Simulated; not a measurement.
Consider the formal exchange of groups at a Zn–S bond: `C[S][Zn][Br]` + `COCO` → `OC[O][Zn][Br]` + `CSC`.

Computed with an electronic-structure code on PBE0-D4/def2-TZVP structures; ΔE is electronic, products minus reactants. CCSD(T)/CBS is the MP2 limit (def2-TZVPP, def2-QZVPP) plus CCSD(T) − MP2 in def2-TZVPP, frozen cores. This one scheme is used for every species. DFT in def2-TZVPP. B3LYP here is the variant with VWN-RPA as its local correlation; programs differ in this. For Br outer-core shells are correlated without core-valence functions, which leaves a few kJ/mol of doubt a bond. Scalar relativity is left out up to krypton. One conformer a species, not always the lowest. Close contacts that the SMILES don't draw, and that count in the energies: Zn···O 2.23 Å in `OC[O][Zn][Br]`.

(1) Is it downhill or uphill in electronic energy at CCSD(T)/CBS, and by how much? (Estimate.)

(2) What do these levels give: r2SCAN-D4, B3LYP-D4, ωB97X-V, ωB97M-V, B2PLYP, PBE0, MP2/def2-TZVPP, SCS-MP2/def2-TZVPP, HF/def2-QZVPP, MP2/def2-QZVPP, SCS-MP2/def2-QZVPP, HF/CBS(def2)? (Estimate.)

Largest T1 diagnostic among the species: 0.013.

## Answers

(1) The calculation gave: Downhill: ΔE = -2.8 kcal/mol.

(2) Computed: r2SCAN-D4 -2.0, B3LYP-D4 -0.1, ωB97X-V -1.9, ωB97M-V -1.7, B2PLYP -1.4, PBE0 0.0, MP2/def2-TZVPP -3.3, SCS-MP2/def2-TZVPP -3.1, HF/def2-QZVPP -0.6, MP2/def2-QZVPP -3.4, SCS-MP2/def2-QZVPP -3.2, HF/CBS(def2) -0.7 kcal/mol.

In def2-TZVPP, CCSD(T) changes the Hartree–Fock value by −3.0 kcal/mol (the triples alone add −0.3 kcal/mol) and MP2 changes it by −3.3 kcal/mol.

Wall-clock times of runs on species here (7 to 10 atoms): PBE0-D4/def2-TZVPP single point (4 runs), 2 to 6 s each; PBE0-D4/def2-TZVP vibrational analysis (3 runs), 67 s to 3.6 min each. They ran on 2 to 4 threads of various AMD EPYC, Arm Neoverse and Intel Xeon processors (where recorded). Some hosts were shared, so the times are rough. The program was a development build.
